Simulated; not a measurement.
Es2+, 97 electrons, occupied as [Rn] 5f11. Calculated with a radial shooting solver on a logarithmic mesh with Libxc functionals: Dirac Kohn-Sham, PBE, spin-unpolarised, spherical densities, point nucleus; open shells are shared between the two j in proportion to 2j + 1; speed of light set to 274.072 atomic units (2 times the physical value, a model run).

Unscreened Slater integrals over Kohn-Sham orbitals (hartree). Large and small components are both included. Empty in this configuration: 6d3/2.

| integral | value |
|---|---|
| F0(5f7/2,5f7/2) | 0.85037 |
| F2(5f7/2,5f7/2) | 0.42047 |
| F4(5f7/2,5f7/2) | 0.27429 |
| F6(5f7/2,5f7/2) | 0.20137 |
| F0(5f7/2,5f5/2) | 0.85354 |
| F2(5f7/2,5f5/2) | 0.42219 |
| F4(5f7/2,5f5/2) | 0.27548 |
| G2(5f7/2,5f5/2) | 0.42205 |
| G4(5f7/2,5f5/2) | 0.27539 |
| G6(5f7/2,5f5/2) | 0.20221 |
| F0(5f7/2,6p3/2) | 0.60920 |
| F2(5f7/2,6p3/2) | 0.24534 |
| G2(5f7/2,6p3/2) | 0.14012 |
| G4(5f7/2,6p3/2) | 0.10559 |
| F0(5f7/2,6p1/2) | 0.62571 |
| G4(5f7/2,6p1/2) | 0.11479 |
| F0(5f7/2,6d3/2) | 0.44117 |
| F2(5f7/2,6d3/2) | 0.12773 |
| G3(5f7/2,6d3/2) | 0.048732 |
| G5(5f7/2,6d3/2) | 0.036923 |
| F0(5f5/2,5f5/2) | 0.85675 |
| F2(5f5/2,5f5/2) | 0.42396 |
| F4(5f5/2,5f5/2) | 0.27670 |
| F0(5f5/2,6p3/2) | 0.61025 |
| F2(5f5/2,6p3/2) | 0.24449 |
| G2(5f5/2,6p3/2) | 0.13816 |
| G4(5f5/2,6p3/2) | 0.10435 |
| F0(5f5/2,6p1/2) | 0.62685 |
| G2(5f5/2,6p1/2) | 0.15133 |
| F0(5f5/2,6d3/2) | 0.44157 |
| F2(5f5/2,6d3/2) | 0.12683 |
| G1(5f5/2,6d3/2) | 0.062154 |
| G3(5f5/2,6d3/2) | 0.047790 |
| F0(6p3/2,6p3/2) | 0.52180 |
| F2(6p3/2,6p3/2) | 0.28531 |
| F0(6p3/2,6p1/2) | 0.53061 |
| G2(6p3/2,6p1/2) | 0.28912 |
| F0(6p3/2,6d3/2) | 0.40911 |
| F2(6p3/2,6d3/2) | 0.19637 |
| G1(6p3/2,6d3/2) | 0.22484 |
| G3(6p3/2,6d3/2) | 0.13929 |
| F0(6p1/2,6p1/2) | 0.54004 |
| F0(6p1/2,6d3/2) | 0.41276 |
| G1(6p1/2,6d3/2) | 0.21508 |
| F0(6d3/2,6d3/2) | 0.35063 |
| F2(6d3/2,6d3/2) | 0.18440 |

Cost: the calculation behind this needed 0.21 s on one thread of Arm Neoverse V2. The host was shared, so the time is rough.
